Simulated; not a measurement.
Cs15+, 40 electrons, occupied as [Kr] 4d3.5 5d0.5 (fractional occupations, a model configuration).

Method: Dirac Kohn-Sham, PBEsol, spin-unpolarised, spherical densities, finite nucleus; open shells fill j = l - 1/2 first; Fermi nuclear charge, rms radius 4.8041 fm; computed with a radial shooting solver on a logarithmic mesh with Libxc functionals.

Energy parts (hartree):
part                       energy
total                  -7701.9604
kinetic                 8207.3061
electron-nucleus      -18232.1201
Hartree                 2499.9538
exchange-correlation    -177.1002

Orbitals (lengths in bohr, moments of r in powers of bohr; r(90%) holds 90 % of the orbital's charge):
orbital,occ.,eigenvalue (hartree),r(90%),small-component weight
1s1/2,2,-1326.693,0.0470,4.12e-02
2s1/2,2,-218.8581,0.173,8.86e-03
2p1/2,2,-206.7120,0.154,8.90e-03
2p3/2,4,-193.7691,0.162,8.41e-03
3s1/2,2,-55.19396,0.437,2.68e-03
3p1/2,2,-50.12984,0.432,2.63e-03
3p3/2,4,-47.62402,0.448,2.50e-03
3d3/2,4,-38.75554,0.422,2.38e-03
3d5/2,6,-38.22000,0.427,2.34e-03
4s1/2,2,-19.36288,0.941,8.92e-04
4p1/2,2,-17.46161,0.971,8.42e-04
4p3/2,4,-16.86529,1.000,8.06e-04
4d3/2,3.5,-13.70122,1.06,7.04e-04
4d5/2,0,-13.58723,1.07,6.95e-04
5s1/2,0,-9.40823,1.75,3.70e-04
5p1/2,0,-8.64836,1.83,3.48e-04
5p3/2,0,-8.45009,1.87,3.37e-04
5d3/2,0.5,-7.20342,2.04,2.96e-04
5d5/2,0,-7.16451,2.05,2.94e-04

The highest occupied level is 5d3/2 at -196.02 eV. The configuration is held as typed, so some empty levels lie below it. The electron density at the nucleus is 2.958e+05 e/bohr^3. The density falls to 0.001 e/bohr^3 at r = 2.33 bohr.

Cost: the calculation behind this took 0.12 s of wall time on one thread (processor not recorded).
